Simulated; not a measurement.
Reactions of `[BH2][AlH][BH]O`.

Program: an electronic-structure code. Geometries: PBE0-D4/def2-TZVP. ΔE: electronic, gas phase. CBS: MP2 limit from def2 TZ/QZ plus the TZ coupled-cluster correction, frozen cores. This one scheme is used for every species. Double bonds are as drawn, so ΔE can hold a change between cis and trans. Functionals use def2-TZVPP. B3LYP here is the variant with VWN-RPA as its local correlation; programs differ in this. For Br outer-core shells are correlated without core-valence functions, which leaves a few kJ/mol of doubt a bond. Scalar relativity is left out up to krypton. Each species was taken in one conformer, which may not be the lowest. Close contacts that the SMILES don't draw, and that count in the energies: Br···B 2.28 Å in `BC(C)Br`.

```csv
reaction,ωB97M-V (kcal/mol),PBE-D4 (kcal/mol),B3LYP-D4 (kcal/mol),r2SCAN-D4 (kcal/mol)
`[BH2][AlH][BH]O` + `[CH3][AlH2]` → `[CH3][AlH][BH]O` + `[BH2][AlH2]`,2.1,3.0,2.6,3.0
`[BH2][AlH][BH]O` + `[SiH3]OCS[SiH3]` → `OBCS[SiH3]` + `[BH2][AlH][O][SiH3]`,-70.5,-63.5,-68.9,-69.4
`[BH2][AlH][BH]O` + `C/N=C(\C)[SiH3]` → `C/N=C(\C)BO` + `[BH2][AlH][SiH3]`,-16.5,-17.5,-16.6,-18.0
`[BH2][AlH][BH]O` + `CS[SiH3]` → `OBCS[SiH3]` + `[BH2][AlH2]`,-11.3,-7.8,-10.0,-9.8
`[BH2][AlH][BH]O` + `NC(F)([SiH3])[SiH3]` → `[BH2][AlH][SiH3]` + `NC(F)([SiH3])BO`,-14.3,-15.4,-14.4,-15.9
`[BH2][AlH][BH]O` + `CS[SiH](N)Cl` → `[BH2][AlH][S]C` + `N[SiH](Cl)BO`,-15.2,-14.5,-15.7,-15.3
`[BH2][AlH][BH]O` + `O[SiH3]` → `[BH2][AlH][O][SiH3]` + `BO`,-48.4,-41.8,-48.6,-46.9
`[BH2][AlH][BH]O` + `CC(C)C` → `BC(C)C` + `[CH3][AlH][BH]O`,-14.0,-11.5,-12.5,-12.6
`[BH2][AlH][BH]O` + `CC(C)Br` → `BC(C)Br` + `[CH3][AlH][BH]O`,-20.0,-19.7,-18.3,-19.9
```

Q: Give the CCSD(T)/CBS values in the same order. (Best estimate.)

A: the program gave: 1.9, -71.1, -16.9, -10.5, -14.5, -15.6, -48.3, -12.3, -18.6 kcal/mol.

Largest T1 diagnostic: 0.014, for `[BH2][AlH][BH]O`.

Wall-clock times of runs on species here (5 to 14 atoms): PBE-D4/def2-TZVPP single point (22 runs), 0.7 to 5.5 s each on 2 to 4 threads, plus one NVIDIA H100 GPU for one of the runs; PBE0-D4/def2-TZVP vibrational analysis (17 runs), 13 s to 5.4 min each on 2 to 4 threads. They ran on various AMD EPYC, Arm Neoverse and Intel Xeon processors (where recorded). Some hosts and some GPUs were shared with other jobs. The program was a development build.
